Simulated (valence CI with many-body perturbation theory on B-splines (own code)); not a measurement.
Ladder of approximations for Ra XLIX

Calculated by relativistic CI+MBPT: four valence electrons over a frozen Dirac-Fock core [Kr], radial functions for each j: 9 s, 9 p, 10 d, 8 f, 5 g, 3 h, 1 i, with the one-electron correlation potential Σ1 (screened to all orders), the two-electron term Σ2, the three-electron term Σ3, Breit, model QED; selected single and double excitations, second order for the rest (own B-spline code, finite nucleus).

The last digits are not significant, and no measured levels were compared; by estimate large intervals hold to a few tenths of a per cent, small ones and those within an open d or f shell to about a per cent. The list stops below the first excitations out of the core. Only levels of the ground parity were solved; by the run's estimate the other parity begins above the list, which can be wrong where configurations are misplaced.

Each rung adds one term. CI alone is the Dirac-Coulomb CI over the frozen core; QED comes last and gives the full result, which names the levels. Energies are above (4d3/2^4) J=0 on the same rung, in cm⁻¹.

Levels are named by their leading jj configuration (3d3/2^4 stands for four electrons in 3d with j = 3/2), which in mixed levels can hold well under half, so a name can repeat and another be missing. Letters in brackets count levels of one name in rising energy.

| Level | CI alone |
| --- | --- |
| (4d3/2^3 4d5/2) J=1 | 337096 |
| (4d3/2^3 4d5/2) J=4 | 394682 |
| (4d3/2^3 4d5/2) J=2 | 403710 |
| (4d3/2^3 4d5/2) J=3 | 417699 |
| (4d3/2^2 4d5/2^2) J=2 [a] | 711364 |
| (4d3/2^2 4d5/2^2) J=0 [a] | 710395 |
| (4d3/2^2 4d5/2^2) J=4 [a] | 729339 |
| (4d3/2^2 4d5/2^2) J=3 [a] | 734097 |
| (4d3/2^2 4d5/2^2) J=5 | 756203 |
| (4d3/2^2 4d5/2^2) J=6 | 773535 |
| (4d3/2^2 4d5/2^2) J=1 | 769768 |
| (4d3/2^2 4d5/2^2) J=3 [b] | 784508 |
| (4d3/2^2 4d5/2^2) J=4 [b] | 792131 |
| (4d3/2^2 4d5/2^2) J=2 [b] | 794647 |
| (4d3/2^2 4d5/2^2) J=2 [c] | 841868 |
| (4d3/2^2 4d5/2^2) J=4 [c] | 866645 |

**Question.** What do these energies become with core correlation, Breit and QED?

**Answer.** (4d3/2^3 4d5/2) J=1 334077 (-3020); (4d3/2^3 4d5/2) J=4 385399 (-9284); (4d3/2^3 4d5/2) J=2 396725 (-6985); (4d3/2^3 4d5/2) J=3 409026 (-8673); (4d3/2^2 4d5/2^2) J=2 [a] 703641 (-7723); (4d3/2^2 4d5/2^2) J=0 [a] 703892 (-6503); (4d3/2^2 4d5/2^2) J=4 [a] 718352 (-10987); (4d3/2^2 4d5/2^2) J=3 [a] 723459 (-10638); (4d3/2^2 4d5/2^2) J=5 741407 (-14795); (4d3/2^2 4d5/2^2) J=6 756087 (-17448); (4d3/2^2 4d5/2^2) J=1 759328 (-10440); (4d3/2^2 4d5/2^2) J=3 [b] 771072 (-13436); (4d3/2^2 4d5/2^2) J=4 [b] 776584 (-15547); (4d3/2^2 4d5/2^2) J=2 [b] 781865 (-12782); (4d3/2^2 4d5/2^2) J=2 [c] 831919 (-9949); (4d3/2^2 4d5/2^2) J=4 [c] 851272 (-15372).

**Question.** How does the ionisation energy move along the ladder, and which term matters most?

**Answer.** CI alone 2660.2, + Σ1 2663.2, + Σ2 2665.9, + Σ3 2665.8, + Breit 2663.6, + QED 2663.7 eV. The largest step is Σ1, 3.0 eV. NIST lists 2662 ± 4 eV (theoretical).

The run behind this took 2.2 min on one thread of Arm Neoverse V1. The host was shared, so the time is rough.
